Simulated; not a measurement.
Calculated with an electronic-structure code (gas phase, PBE0-D4/def2-TZVP geometries, no zero-point term in ΔE). CCSD(T)/CBS is the MP2 limit (def2-TZVPP, def2-QZVPP) plus CCSD(T) − MP2 in def2-TZVPP, frozen cores. This one scheme is used for every species. Functionals use def2-TZVPP. Each species was taken in one conformer, which may not be the lowest.

`[SiH3][O][Al]([Cl])[Cl]` + CH₄ → `[CH3][Al]([Cl])[O][SiH3]` + HCl  (formal exchange of groups at the Al–Cl bond)

`[SiH3][O][Al]([Cl])[Cl]`:

```xyz
8

Si   -0.684    1.161   -0.684
O     0.054   -0.094    0.049
Al    0.805   -1.366    0.804
Cl    2.868   -1.551    0.738
Cl   -0.312   -2.786    1.820
H    -1.936    1.501    0.041
H    -1.011    0.791   -2.084
H     0.217    2.342   -0.684
```

CH₄:

Cartesian coordinates in Å:
```
C 0.000 0.000 0.000
H 0.125 -0.869 0.646
H -0.066 0.900 0.611
H -0.913 -0.110 -0.584
H 0.854 0.078 -0.672
```

`[CH3][Al]([Cl])[O][SiH3]`:

Cartesian coordinates in Å:
```
C 0.152 2.295 -0.654
Al 0.738 0.475 -0.395
Cl 2.676 -0.115 -0.939
O -0.257 -0.703 0.268
Si -0.742 -2.151 0.830
H -0.883 2.437 -0.337
H 0.783 2.987 -0.089
H 0.235 2.582 -1.706
H -1.643 -1.953 1.996
H 0.423 -2.971 1.257
H -1.482 -2.882 -0.232
```

HCl:

Z-matrix (Å, degrees):
```
Cl
H 1 1.279
```

```
          level  ΔE (kJ/mol)
     r2SCANh-D4        157.3
           BLYP        150.6
CCSD/def2-TZVPP        153.9
   HF/CBS(def2)        171.2
```

Problem. What does CCSD(T)/CBS give? (Estimate.)

Solution. The program gave: +154.4 kJ/mol. The listed levels differ from it by 2.9, -3.8, -0.5, 16.8 kJ/mol.

Largest T1 diagnostic among the species: 0.010.

From PBE to PBE0 (25 % exact exchange), in def2-TZVPP and without D4, ΔE moves by +5.4 kJ/mol. At CCSD(T), def2-SVP lies +6.5 kJ/mol from the extrapolated value and def2-TZVPP −2.2 kJ/mol.

CCSD(T)/CBS has its own doubt, a few kJ/mol and more with outer-core shells, so smaller differences from it don't rank the levels.

Wall-clock times of runs on species here (2 to 11 atoms): CCSD(T)/def2-TZVPP single point (4 runs), 0.25 s to 1.8 min each on 2 to 4 threads, plus one NVIDIA H100 GPU for one of the runs; PBE0-D4/def2-TZVP vibrational analysis (4 runs), 1.5 s to 3.7 min each on 2 to 4 threads, plus one NVIDIA H100 GPU for one of the runs. The processor was AMD EPYC 7R13 (where recorded). Some hosts and some GPUs were shared with other jobs. The program was a development build.
